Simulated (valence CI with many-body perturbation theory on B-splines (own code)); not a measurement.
Values are calculated unless marked as measured or tabulated.
## Sensitivity of CI+MBPT for Sg65+

Method: configuration interaction combined with many-body perturbation theory (CI+MBPT): five valence electrons over a frozen Dirac-Fock core [Kr], radial functions for each j: 6 s, 6 p, 5 d, 5 f, 1 g, with the one-electron correlation potential Σ1 (screened to all orders), the two-electron term Σ2, the three-electron term Σ3, Breit, model QED; selected single and double excitations, second order for the rest, scaled by the run's own slope (own B-spline code, finite nucleus).

No measured spectrum was set against this ion. As an estimate, large intervals hold to a few tenths of a per cent, small ones and those within an open d or f shell to about a per cent. The list stops below the first excitations out of the core. Only levels of the ground parity were solved; by the run's estimate the other parity begins above the list, which can be wrong where configurations are misplaced.

The reference run has the lowest level (4d3/2^4 4d5/2) J=5/2 and an ionisation energy of 4538.47 eV. Its largest variational space holds 9998 state functions.

Levels are named by their leading jj configuration (3d3/2^4 stands for four electrons in 3d with j = 3/2), which in mixed levels can hold well under half, so a name can repeat and another be missing. Letters in brackets count levels of one name in rising energy.

Changed runs:
A. correlating orbitals by l 3 3 3 3 1 → 4 5 2 2 0
B. highest l with Σ1, explicit Σ2 and valence Breit (higher l get mean screening factors) 3 → 2
C. scale of Σ1 1 → 0; core polarisation of operators on → off
D. factor on the speed of light 1 → 1.1 (bad on purpose)

Excitation energies of the reference run in cm⁻¹, and shifts in cm⁻¹:

| Level | Reference | A | B | C | D |
| --- | --- | --- | --- | --- | --- |
| (4d3/2^3 4d5/2^2) J=5/2 [a] | 886700 | -467 | -141 | -2129 | -173798 |
| (4d3/2^3 4d5/2^2) J=7/2 [a] | 944574 | +212 | +100 | -2126 | -173044 |
| (4d3/2^3 4d5/2^2) J=3/2 [a] | 954911 | +163 | +285 | -2130 | -173683 |
| (4d3/2^3 4d5/2^2) J=11/2 | 955824 | +112 | +132 | -2130 | -172257 |
| (4d3/2^3 4d5/2^2) J=9/2 | 983729 | +629 | +217 | -2135 | -173286 |
| (4d3/2^3 4d5/2^2) J=5/2 [b] | 1005040 | +1003 | +346 | -2135 | -173992 |
| (4d3/2^3 4d5/2^2) J=7/2 [b] | 1024810 | +1020 | +423 | -2140 | -173719 |
| (4d3/2^3 4d5/2^2) J=1/2 | 1032060 | +1224 | +433 | -2153 | -175981 |
| (4d3/2^3 4d5/2^2) J=3/2 [b] | 1126660 | +1633 | +1561 | -2148 | -176023 |
| (4d3/2^2 4d5/2^3) J=5/2 | 1823620 | -559 | +76 | -4247 | -347020 |
| (4d3/2^2 4d5/2^3) J=7/2 | 1872880 | +110 | +174 | -4256 | -347240 |
| Ionisation energy (eV) | 4538.47 | -0.15 | -0.12 | -2.94 | +3.48 |

Cost: 5 timed runs behind this took 39 to 53 s of wall time each (median 45 s), on one thread of Intel Xeon Platinum 8488C (Sapphire Rapids). The hosts were shared with other jobs.
